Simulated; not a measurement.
Reactions of `B[SiH](F)OC`.

Calculated with an electronic-structure code (gas phase, PBE0-D4/def2-TZVP geometries, no zero-point term in ΔE). CCSD(T)/CBS adds triple-zeta CCSD(T) − MP2 to the extrapolated MP2 energy (def2 sets, frozen cores). This one scheme is used for every species. For Ga outer-core shells are correlated without core-valence functions, which leaves a few kJ/mol of doubt a bond. Scalar relativity is left out up to krypton. Each species was taken in one conformer, which may not be the lowest. Close contacts that the SMILES don't draw, and that count in the energies: S···B 2.08 Å in `B[SiH](F)S`.

(1) Order these by ΔE at CCSD(T)/CBS, lowest first. (An estimate is asked.)
A. `B[SiH](F)OC` + `O[SiH3]` → `CO[SiH](F)O[SiH3]` + BH₃
B. `B[SiH](F)OC` + `N=CO` → `BOC=N` + `CO[SiH2]F`
C. `B[SiH](F)OC` + NH₃ → `CO[SiH](N)F` + BH₃
D. `B[SiH](F)OC` + `[CH3][GaH2]` → `B[CH2][GaH2]` + `CO[SiH2]F`
E. `B[SiH](F)OC` + `N#CCCO` → `COCCC#N` + `B[SiH](O)F`
F. `B[SiH](F)OC` + H₂S → `B[SiH](F)S` + CH₃OH
G. `B[SiH](F)OC` + `BCC#C` → `B[SiH](B)F` + `C#CCOC`
H. `B[SiH](F)OC` → `OBC(F)[SiH3]`

Largest T1 diagnostic: 0.015, for `BOC=N`.

Answers

(1) A (-166.2 kJ/mol), B (-142.7 kJ/mol), C (-97.9 kJ/mol), D (-69.5 kJ/mol), E (-8.7 kJ/mol), F (+37.4 kJ/mol), H (+79.5 kJ/mol), G (+217.0 kJ/mol).

Wall-clock times of runs on species here: PBE0-D4/def2-TZVP vibrational analysis (18 runs), 2.9 s to 7 min each. They ran on 2 to 4 threads of various AMD EPYC, Arm Neoverse and Intel Xeon processors (where recorded). Some shared hosts; development build.
